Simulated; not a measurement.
The multiplicity was assumed; other spin states weren't computed.

B3LYP has the VWN-RPA correlation part, as in Gaussian. 

**C12H30CoN8 (charge +2) with the pieces (SMILES) C1CNCN2CNCCNCN(CN1)CNCCNC2 (charge 2, multiplicity 4)**

Calculation: B3LYP-D3(BJ)/def2-SVP // PBE-D3(BJ)/def2-SVP run with an electronic-structure code.

| Quantity | Value |
|---|---|
| highest occupied spin orbital | -12.70 eV |
| charge on the central atom (Mulliken) | 0.56 e |
| total energy | -2295.0180 Ha |
| cost | very roughly 21 core-minutes |

Bond lengths (Å): Co1–N4 2.189, Co1–N7 2.203, Co1–N11 2.191, Co1–N14 2.191, Co1–N17 2.188, Co1–N20 2.203, N2–C3 1.436, N2–C15 1.436, N2–C21 1.436, C3–N4 1.512, C3–H22 1.109, C3–H23 1.109, N4–C5 1.484, N4–H24 1.030, C5–C6 1.526, C5–H25 1.112, C5–H26 1.112, C6–N7 1.482, C6–H27 1.112, C6–H28 1.111, N7–C8 1.511, N7–H29 1.030, C8–N9 1.436, C8–H30 1.109, C8–H31 1.109, N9–C10 1.436, N9–C16 1.436, C10–N11 1.510, C10–H32 1.109, C10–H33 1.109, N11–C12 1.481, N11–H34 1.030, C12–C13 1.525, C12–H35 1.112, C12–H36 1.111, C13–N14 1.481, C13–H37 1.111, C13–H38 1.112, N14–C15 1.510, N14–H39 1.030, C15–H40 1.109, C15–H41 1.109, C16–N17 1.512, C16–H42 1.109, C16–H43 1.109, N17–C18 1.484, N17–H44 1.030, C18–C19 1.526, C18–H45 1.112, C18–H46 1.112, C19–N20 1.482, C19–H47 1.112, C19–H48 1.111, N20–C21 1.511, N20–H49 1.030, C21–H50 1.109, C21–H51 1.109. Bond angles (°): N4–Co1–N7 82.2, N4–Co1–N11 167.2, N4–Co1–N14 90.1, N4–Co1–N17 99.5, N4–Co1–N20 90.7, N7–Co1–N11 89.5, N7–Co1–N14 98.7, N7–Co1–N17 90.7, N7–Co1–N20 169.1, N11–Co1–N14 81.6, N11–Co1–N17 90.2, N11–Co1–N20 98.8, N14–Co1–N17 167.3, N14–Co1–N20 89.5, N17–Co1–N20 82.2, C3–N2–C15 117.4, C3–N2–C21 117.5, C15–N2–C21 117.1, N2–C3–N4 113.9, N2–C3–H22 109.0, N2–C3–H23 108.9, N4–C3–H22 108.8, N4–C3–H23 108.6, H22–C3–H23 107.3, Co1–N4–C3 110.7, Co1–N4–C5 106.2, Co1–N4–H24 108.2, C3–N4–C5 116.3, C3–N4–H24 107.9, C5–N4–H24 107.2, N4–C5–C6 109.8, N4–C5–H25 108.2, N4–C5–H26 112.4, C6–C5–H25 109.9, C6–C5–H26 110.2, H25–C5–H26 106.3, C5–C6–N7 110.1, C5–C6–H27 110.2, C5–C6–H28 109.7, N7–C6–H27 112.5, N7–C6–H28 108.1, H27–C6–H28 106.2, Co1–N7–C6 105.5, Co1–N7–C8 110.3, Co1–N7–H29 109.8, C6–N7–C8 115.9, C6–N7–H29 107.4, C8–N7–H29 107.8, N7–C8–N9 114.0, N7–C8–H30 108.8, N7–C8–H31 108.7, N9–C8–H30 109.0, N9–C8–H31 108.9, H30–C8–H31 107.3, C8–N9–C10 117.1, C8–N9–C16 117.5, C10–N9–C16 117.4, N9–C10–N11 113.7, N9–C10–H32 109.1, N9–C10–H33 108.9, N11–C10–H32 108.9, N11–C10–H33 108.7, H32–C10–H33 107.3, Co1–N11–C10 110.8, Co1–N11–C12 106.6, Co1–N11–H34 107.9, C10–N11–C12 116.2, C10–N11–H34 107.7, C12–N11–H34 107.2, N11–C12–C13 109.6, N11–C12–H35 112.5, N11–C12–H36 108.1, C13–C12–H35 110.3, C13–C12–H36 109.9, H35–C12–H36 106.3, C12–C13–N14 109.5, C12–C13–H37 109.9, C12–C13–H38 110.3, N14–C13–H37 108.1, N14–C13–H38 112.6, H37–C13–H38 106.3, Co1–N14–C13 106.7, Co1–N14–C15 110.8, Co1–N14–H39 107.8, C13–N14–C15 116.2, C13–N14–H39 107.2, C15–N14–H39 107.7, N2–C15–N14 113.7, N2–C15–H40 108.9, N2–C15–H41 109.1, N14–C15–H40 108.7, N14–C15–H41 108.9, H40–C15–H41 107.3, N9–C16–N17 113.9, N9–C16–H42 109.1, N9–C16–H43 108.9, N17–C16–H42 108.8, N17–C16–H43 108.6, H42–C16–H43 107.3, Co1–N17–C16 110.7, Co1–N17–C18 106.2, Co1–N17–H44 108.2, C16–N17–C18 116.3, C16–N17–H44 107.9, C18–N17–H44 107.2, N17–C18–C19 109.8, N17–C18–H45 112.4, N17–C18–H46 108.2, C19–C18–H45 110.2, C19–C18–H46 109.9, H45–C18–H46 106.3, C18–C19–N20 110.1, C18–C19–H47 110.2, C18–C19–H48 109.7, N20–C19–H47 112.5, N20–C19–H48 108.1, H47–C19–H48 106.2, Co1–N20–C19 105.5, Co1–N20–C21 110.3, Co1–N20–H49 109.8, C19–N20–C21 115.9, C19–N20–H49 107.4, C21–N20–H49 107.7, N2–C21–N20 114.0, N2–C21–H50 108.9, N2–C21–H51 109.0, N20–C21–H50 108.7, N20–C21–H51 108.8, H50–C21–H51 107.3.
Charge +2, spin multiplicity 4.
